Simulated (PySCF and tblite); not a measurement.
Results of a calculation; reference values are marked as such.
4 regioisomers of C₆H₈OS:

```tsv
isomer	SMILES
A	[O:1]=[C:2]1[CH:3]=[C:4]([SH:5])[CH2:6][CH2:7][CH2:8]1
B	[O:1]=[C:2]1[CH:3]=[CH:4][CH2:5][CH2:6][C@@H:7]1[SH:8]
C	[O:1]=[C:2]1[CH2:3][CH2:4][CH2:5][CH:6]=[C:7]1[SH:8]
D	[O:1]=[C:2]1[CH:3]=[CH:4][CH2:5][C@H:6]([SH:7])[CH2:8]1
```

Each isomer is a Boltzmann average at 298.15 K over at most 4 conformers: GFN2-xTB geometries, energies B3LYP/pcSseg-1 (IEF-PCM, acetonitrile) (D3(BJ) added where defined), GIAO shieldings B3LYP/pcSseg-1 (IEF-PCM, acetonitrile), GFN2-xTB thermal terms. Programs: PySCF with density fitting and tblite.

Q: What shifts does each isomer give (ppm; of two unlike H on one atom, a is the less shielded)?

A: 
A: ¹H (against TMS): 6.08 (H3, 1H), 2.62 (H6, 2H), 2.30 (H8, 2H), 2.01 (H7, 2H). ¹³C (against TMS): 203.5 (C2), 181.8 (C4), 129.9 (C3), 43.0 (C8), 38.8 (C6), 30.1 (C7).

B: ¹H (against TMS): 7.62 (H4, 1H), 6.09 (H3, 1H), 3.70 (H7, 1H), 2.94 (H5a, 1H), 2.54 (H5b, 1H), 2.40 (H6a, 1H), 2.11 (H6b, 1H). ¹³C (against TMS): 204.6 (C2), 167.7 (C4), 133.7 (C3), 53.0 (C7), 36.4 (C6), 29.0 (C5).

C: ¹H (against TMS): 7.59 (H6, 1H), 2.66 (H5, 2H), 2.65 (H3, 2H), 2.05 (H4, 2H). ¹³C (against TMS): 202.4 (C2), 157.6 (C6), 141.7 (C7), 43.5 (C3), 33.9 (C5), 30.9 (C4).

D: ¹H (against TMS): 7.61 (H4, 1H), 6.09 (H3, 1H), 3.29 (H6, 1H), 2.93 (H5a, 1H), 2.68 (H8a, 1H), 2.64 (H5b, 1H), 2.59 (H8b, 1H). ¹³C (against TMS): 207.1 (C2), 165.9 (C4), 136.3 (C3), 55.4 (C8), 46.2 (C6), 44.1 (C5). H not on carbon is left out.

H on N, O and S are left out: they exchange, and hydrogen bonds move them by several ppm. Shifts are unscaled: against experiment ¹³C can be off by 15 ppm or more and ¹H by 0.8 ppm. The minima are those of GFN2-xTB; planar forms about aryl–S or allylic bonds may be saddles in DFT. The search found a single conformer for at least one isomer; other rotamers may be missing. The cap on conformers cut off some of the population, so the set may be incomplete.

The run behind this (16 atoms in its input) took 6.5 min of wall time on one thread of Arm Neoverse V2, with a peak memory of 1 GiB. The host was shared, so the time is rough.
